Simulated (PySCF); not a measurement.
Job file and geometry (Å, from GFN2-xTB) of an NMR shielding run on `C#CC[AsH2]`, C3H5As, GIAO PBE0/pcSseg-1 NMR shielding, non-relativistic, gas phase in PySCF; density fitting, a coarse starting grid and PySCF grid level 2 are the driver's defaults:

```
$ OMP_NUM_THREADS=1 python probes_run.py task.json out

{"job": {"kind": "nmr", "xc": "PBE0", "basis": "pcSseg-1"}, "charge": 0, "multiplicity": 1}
C     -1.833691    -0.135217    -0.719506
C     -0.840914    -0.397558    -0.102100
C      0.371716    -0.671800     0.621625
As     1.746141     0.763047     0.389409
H     -2.713879     0.072061    -1.251370
H      0.159335    -0.767503     1.692450
H      0.808425    -1.617285     0.280634
H      1.545147     0.873286    -1.093472
H      0.771282     1.886963     0.584389
```

**Question.** What does the program print?

**Answer.** 
```
coarse grid: 35232 points
cycle   1  E = -2352.4060417778  dE = -4.816e-01  |g| = 7.393e-01  |ddm| = 2.964e+00
cycle   2  E = -2352.4087251858  dE = -2.683e-03  |g| = 5.681e-01  |ddm| = 8.710e-01
cycle   3  E = -2352.4450687943  dE = -3.634e-02  |g| = 1.097e-01  |ddm| = 4.910e-01
cycle   4  E = -2352.4467459493  dE = -1.677e-03  |g| = 5.478e-02  |ddm| = 1.404e-01
cycle   5  E = -2352.4474728864  dE = -7.269e-04  |g| = 1.248e-02  |ddm| = 4.240e-02
cycle   6  E = -2352.4475136372  dE = -4.075e-05  |g| = 2.232e-03  |ddm| = 1.451e-02
cycle   7  E = -2352.4475147394  dE = -1.102e-06  |g| = 6.469e-04  |ddm| = 2.084e-03
final grid: 73560 points
cycle   8  E = -2352.4475242901  dE =  2.967e-08  |g| = 7.747e-04  |ddm| = 2.214e-03
cycle   9  E = -2352.4475241681  dE =  1.220e-07  |g| = 1.049e-03  |ddm| = 1.750e-03
cycle  10  E = -2352.4475244388  dE = -2.707e-07  |g| = 2.422e-04  |ddm| = 9.914e-04
cycle  11  E = -2352.4475244533  dE = -1.454e-08  |g| = 2.300e-05  |ddm| = 1.736e-04
cycle  12  E = -2352.4475244534  dE = -1.110e-10  |g| = 3.730e-06  |ddm| = 2.302e-05
converged SCF energy = -2352.4475244534

GIAO shielding tensors (ppm)
atom      isotropic    diamagn.    paramagn.     s11        s22        s33       span
  0 C      109.364     257.439    -148.075     38.491     53.783    235.818    197.327
  1 C       97.126     262.891    -165.765    -15.673      6.977    300.075    315.748
  2 C      179.192     246.442     -67.250    171.680    173.949    191.946     20.266
  3 As    1589.135    2874.803   -1285.668   1359.583   1483.488   1924.335    564.752
  4 H       29.891      34.076      -4.186     25.058     25.069     39.545     14.487
  5 H       29.546      27.612       1.935     23.819     28.046     36.773     12.954
  6 H       29.543      27.690       1.853     23.821     28.044     36.764     12.944
  7 H       28.170      28.815      -0.645     21.826     24.572     38.112     16.286
  8 H       28.170      28.802      -0.631     21.826     24.571     38.114     16.289
```

Relativistic effects, spin–orbit coupling among them, are left out; they matter for As and for the light atoms bonded to it.

Size and cost of the density-fitted run: 117 basis functions, 12 s wall time on 1 thread of an Arm Neoverse V1, shared host; peak memory 0.5 GiB.
